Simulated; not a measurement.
Coupled-cluster run, CH3F3NNb, SMILES `C[N]=[Nb]([F])([F])[F]`.

```yaml
crystal:
  periodic: [false, false, false]
  atoms:
    - {symbol: C, position_ang: [0.211936, -1.317130, 0.910659]}
    - {symbol: N, position_ang: [0.034531, -0.160910, 0.106207]}
    - {symbol: Nb, position_ang: [-0.183082, 1.248436, -0.873885]}
    - {symbol: F, position_ang: [-1.447019, 0.810247, -2.183383]}
    - {symbol: F, position_ang: [1.484769, 1.654987, -1.620474]}
    - {symbol: F, position_ang: [-0.792602, 2.609109, 0.258094]}
    - {symbol: H, position_ang: [1.253692, -1.651206, 0.879633]}
    - {symbol: H, position_ang: [-0.422746, -2.134518, 0.554439]}
    - {symbol: H, position_ang: [-0.051079, -1.105312, 1.951712]}
basis:
  gaussian: {orbitals: def2-TZVPP}
correlation: {method: ccsd_t}
output: {orbitals: {seedname: orbitals}}
```

```sh
$ dft run in.yaml --threads 4 --pin off --events-out ev --progress --plain --max-ram 10444MiB
```

The program prints (abridged):

```
Functional definition: HF
1621 factors; integrals over basis functions are off by at most 1.0e-3 eV
mean field evaluation 1: about -12211.1918 eV, gradient 7.5e1 eV
mean field evaluation 2: about -12211.4016 eV, gradient 7.5e1 eV
mean field evaluation 4: about -12221.4721 eV, gradient 1.1e1 eV
mean field evaluation 8: about -12221.7608 eV, gradient 1.0e0 eV
mean field -12221.76369517 eV, -449.1415315886 hartree, gradient 5.9e-6 eV, S^2 0.000000; 0 other end points of the search recorded, 0 dependent functions left out
5 core orbitals not correlated: weight in the atoms' cores, before any rotation towards them, 1.000 or more for the frozen orbitals, at most 0.000 for the correlated occupied ones
reference -12221.76369517 eV, -449.1415315886 hartree; 23, 23 occupied and 225, 225 virtual orbitals, 1621 factors
second order -43.75974606 eV of doubles, -0.00000000 eV of singles
cycle   1  -41.20287489 eV  change     2.6e0 eV  update   2.5e-1
cycle   2  -42.66254811 eV  change    -1.5e0 eV  update   1.5e-1
cycle   3  -43.00495180 eV  change   -3.4e-1 eV  update   3.8e-2
cycle   4  -43.02426258 eV  change   -1.9e-2 eV  update   1.6e-2
cycle   5  -42.99993233 eV  change    2.4e-2 eV  update   4.5e-3
cycle   6  -42.99885966 eV  change    1.1e-3 eV  update   2.0e-3
cycle   7  -43.00023474 eV  change   -1.4e-3 eV  update   1.0e-3
cycle   8  -42.99975526 eV  change    4.8e-4 eV  update   4.5e-4
cycle   9  -42.99970210 eV  change    5.3e-5 eV  update   1.9e-4
cycle  10  -43.00001758 eV  change   -3.2e-4 eV  update   9.0e-5
cycle  11  -42.99980036 eV  change    2.2e-4 eV  update   4.1e-5
cycle  12  -42.99976757 eV  change    3.3e-5 eV  update   1.8e-5
perturbative correction -1.94285679 eV, -0.0713986702 hartree
Total energy: -12266.70631953 eV, -450.7931425705 hartree
```

Hardware: 4 threads of an Intel Xeon on a shared host. Wall time 10 min, peak host memory 7 GiB.

Correlation energy per correlated electron: -0.977 eV. T1 diagnostic: 0.0195.
